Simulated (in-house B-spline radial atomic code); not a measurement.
Orbital energies and mean radii along the 29-electron series, configuration [Ar] 3d10 4s1. The effective charge is n√(-2ε), a non-relativistic measure. Computed with a radial B-spline atomic code at the basis-set limit: non-relativistic Hartree-Fock, average of the configuration, point nuclei.

For ions that NIST doesn't list, the configuration is carried over from the isoelectronic series.

This level leaves out relativity, spin-orbit splitting included, which matters for heavy ions.

```csv
ion,Z,energy of 3s (Eh),mean radius of 3s (bohr),energy of 1s (Eh),mean radius of 1s (bohr),energy of 3p (Eh),mean radius of 3p (bohr),energy of 3d (Eh),mean radius of 3d (bohr),effective charge of 3s
Bh78+,107,-432.29,0.14052,-5285.7,0.014115,-420.25,0.13262,-398.97,0.11411,88.212
Hs79+,108,-442.18,0.13908,-5388.77,0.013984,-430.01,0.13123,-408.49,0.11288,89.215
Mt80+,109,-452.18,0.13766,-5492.84,0.013855,-439.87,0.12987,-418.12,0.11167,90.218
Ds81+,110,-462.29,0.13627,-5597.91,0.013728,-449.85,0.12853,-427.86,0.11049,91.221
Rg82+,111,-472.51,0.1349,-5703.98,0.013603,-459.93,0.12722,-437.71,0.10934,92.224
Cn83+,112,-482.85,0.13357,-5811.05,0.013481,-470.13,0.12594,-447.67,0.10821,93.227
Fl85+,114,-503.85,0.13098,-6028.2,0.013243,-490.86,0.12345,-467.94,0.10601,95.233
Mc86+,115,-514.51,0.12972,-6138.27,0.013127,-501.39,0.12224,-478.23,0.10495,96.235
Lv87+,116,-525.29,0.12848,-6249.34,0.013014,-512.03,0.12105,-488.64,0.10391,97.238
Ts88+,117,-536.18,0.12727,-6361.41,0.012902,-522.79,0.11989,-499.16,0.10288,98.241
Og89+,118,-547.18,0.12608,-6474.48,0.012792,-533.65,0.11875,-509.79,0.10188,99.243
```

Problem. How does the screening of 3s change?

Solution. Z less the effective charge goes from 18.79 at Z = 107 to 18.76 at Z = 118.

Run times: 11 timed runs behind this needed 0.03 to 0.06 s of wall time each (median 0.05 s), on one thread (processor not recorded).
